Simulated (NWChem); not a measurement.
```csv
,SMILES,formula,geometry optimised at
A,[I][SnH]([I])[I],SnHI3,PBE-D3(BJ)/def2-SVP
B,COC=C(F)F,C3H4F2O,PBE-D3(BJ)/def2-SVP
C,[S]=[Cr]([SH])([Cl])=[NH],CrNH2S2Cl,B3LYP/6-31G* (spherical d)
D,[Cl][GeH]([Cl])[Br],GeHBrCl2,PBE-D3(BJ)/def2-SVP
```

Problem. Rank by dipole moment, lowest first, as NWChem gives it at PW6B95/def2-SVP; def2 core potentials past Kr. Flexible species stand in one conformer each, which need not be the lowest.

Solution. A (1.15 D), D (1.44 D), B (2.58 D), C (3.08 D)
